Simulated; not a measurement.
Q: The radon ion Rn4+, configuration [Hg] 6p2. All-electron calculation, scalar-relativistic Kohn-Sham, LDA (Slater exchange, Perdew-Wang correlation), spin-polarised, spherical densities, finite nucleus; open shells are filled with parallel spins first (spin-orbit coupling, left out, can overturn this in heavy ions); Fermi nuclear charge, rms radius 5.6915 fm. Program: a radial shooting solver on a logarithmic mesh with Libxc functionals. Some entries of the table are withheld. Estimate them.

orbital  occ.  eigenvalue (eV)  <r^2> (bohr^2)  <1/r> (bohr^-1)
1s up       1        -98521.30       0.0003157            109.1
1s down     1        -98521.24       0.0003157            109.1
2s up       1        -17980.04        0.004758            25.68
2s down     1        -17980.01        0.004758            25.68
2p up       3        -15266.59        0.004121            22.17
2p down     3        -15266.55        0.004121            22.17
3s up       1        -4442.769         0.03052            9.507
3s down     1        -4442.728         0.03052            9.507
3p up       3        -3675.138         0.03199            8.502
3p down     3        -3675.094         0.03199            8.502
3d up       5        -2936.474         0.02653            7.948
3d down     5        -2936.433         0.02653            7.948
4s up       1        -1091.777          0.1437            4.122
4s down     1        -1091.713          0.1437            4.122
4p up       3        -840.2445          0.1656            3.679
4p down     3        -840.1752          0.1656            3.679
4d up       5        -563.2290          0.1834            3.317
4d down     5        -563.1532          0.1834            3.317
4f up       7        -261.0791          0.1962            2.952
4f down     7        -260.9979          0.1961            2.952
5s up       1        -245.3769          0.6597            1.796
5s down     1        -245.2046          0.6594            1.796
5p up       3        -171.5189          0.8495            1.548
5p down     3        -171.3188          0.8478            1.549
5d up       5         -89.7467             (1)              (2)
5d down     5         -89.3557             (3)              (4)
6s up       1         -62.9470             (5)           0.7432
6s down     1         -61.5162             (6)           0.7492
6p up       2         -45.8078           4.816           0.6142
6p down     0         -44.1777           4.840           0.6150

A: 
(1) 5d up <r^2> (bohr^2): 1.302
(2) 5d up <1/r> (bohr^-1): 1.230
(3) 5d down <r^2> (bohr^2): 1.289
(4) 5d down <1/r> (bohr^-1): 1.235
(5) 6s up <r^2> (bohr^2): 3.386
(6) 6s down <r^2> (bohr^2): 3.356

The run behind this took 0.36 s on one thread (processor not recorded).
